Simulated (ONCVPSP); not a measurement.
# Scattering properties, ONCV potential for Pu (Z = 94)

ONCVPSP 4.0.1 input, shortened (lines: element, Z, core and valence counts, functional; n l f; lmax; l rc ep ncon nbas qcut; lloc lpopt rc5 dvloc0; l nproj debl; icmod fcfact rcfact), LDA (Perdew-Zunger), scalar-relativistic:

```
  Pu 94.00   12    5        3      upf
    1    0    2.00
    2    0    2.00
    2    1    6.00
    3    0    2.00
    3    1    6.00
    3    2   10.00
    4    0    2.00
    4    1    6.00
    4    2   10.00
    4    3   14.00
    5    0    2.00
    5    1    6.00
    5    2   10.00
    5    3    6.00
    6    0    2.00
    6    1    6.00
    7    0    2.00
    3
    0    2.05    0.00    3    6    6.10
    1    1.90    0.00    4    8    4.10
    2    1.15    0.00    4    9   13.90
    3    1.95    0.00    4    8    9.50
    4    5    0.90    0.00
    0    2    1.00
    1    3    1.40
    2    2    2.80
    3    1    1.10
    0    0.00    0.00
```

In the d channel the program set the typed energies aside and used -3.896, 0.250 Ha.

The phase is arctan(r·R′/R) of the radial function R(r), unwrapped; energies in Ha, scanned from -5 to 5 Ha. A pole is an energy at which the radial function vanishes at the test radius. The pseudo phase is shifted by a multiple of π to meet the all-electron one at the reference energy, and phase errors are pseudo minus all-electron; the curves can meet again beyond the range given. Levels narrower than the energy grid can be missing from the lists of poles. Where the grid stepped over a known ghost or core level, its pole and its step of π were put in at the level’s energy.

| channel | radius (bohr) | reference energy (Ha) | poles, all-electron | poles, pseudo | unbroken range about the reference energy with phases within 0.05 rad | phase error 1 Ha above the reference energy (rad) |
| --- | --- | --- | --- | --- | --- | --- |
| s | 2.09 | -0.15 | -1.35 | -1.35, 4.14 | below 4.0 | -0.002 |
| p | 1.93 | -0.83 | 0.69 | -3.86, 0.69 | above -3.9 | +0.000 |
| d | 1.17 | -3.90 | -2.01 | -2.01 | the whole range | +0.000 |
| f | 1.98 | -0.08 | 0.31 | 0.32 | below 1.3 | +0.019 |

Note: ghosts flagged at negative energy: s at -594.2 eV, p at -105.1 eV; GHOST(+) flagged for s at 115.7 eV. A true bound ghost makes a file unfit for plane-wave use.

Phases in the f channel:

```json
{"E (Ha)": "-4.96", "all-electron": "1.385", "pseudo": "1.385"}
{"E (Ha)": "-4.48", "all-electron": "1.373", "pseudo": "1.374"}
{"E (Ha)": "-4.00", "all-electron": "1.360", "pseudo": "1.360"}
{"E (Ha)": "-3.52", "all-electron": "1.343", "pseudo": "1.344"}
{"E (Ha)": "-3.04", "all-electron": "1.322", "pseudo": "1.323"}
{"E (Ha)": "-2.56", "all-electron": "1.294", "pseudo": "1.295"}
{"E (Ha)": "-2.08", "all-electron": "1.254", "pseudo": "1.255"}
{"E (Ha)": "-1.60", "all-electron": "1.189", "pseudo": "1.192"}
{"E (Ha)": "-1.12", "all-electron": "1.061", "pseudo": "1.066"}
{"E (Ha)": "-0.64", "all-electron": "0.639", "pseudo": "0.649"}
{"E (Ha)": "-0.16", "all-electron": "-1.016", "pseudo": "-1.016"}
{"E (Ha)": "0.32", "all-electron": "-1.577", "pseudo": "-1.573"}
{"E (Ha)": "0.80", "all-electron": "-1.780", "pseudo": "-1.766"}
{"E (Ha)": "1.28", "all-electron": "-1.982", "pseudo": "-1.938"}
{"E (Ha)": "1.76", "all-electron": "-2.369", "pseudo": "-2.215"}
{"E (Ha)": "2.24", "all-electron": "-3.316", "pseudo": "-2.850"}
{"E (Ha)": "2.72", "all-electron": "-4.091", "pseudo": "-3.762"}
{"E (Ha)": "3.20", "all-electron": "-4.375", "pseudo": "-4.208"}
{"E (Ha)": "3.68", "all-electron": "-4.506", "pseudo": "-4.398"}
{"E (Ha)": "4.16", "all-electron": "-4.583", "pseudo": "-4.499"}
{"E (Ha)": "4.64", "all-electron": "-4.636", "pseudo": "-4.562"}
```

The phases are scanned on a grid, which can step over a narrow ghost, so a range of agreement may be shorter than given.

Cost: the ONCVPSP run behind this took 7.6 s of wall time on one thread (processor not recorded).
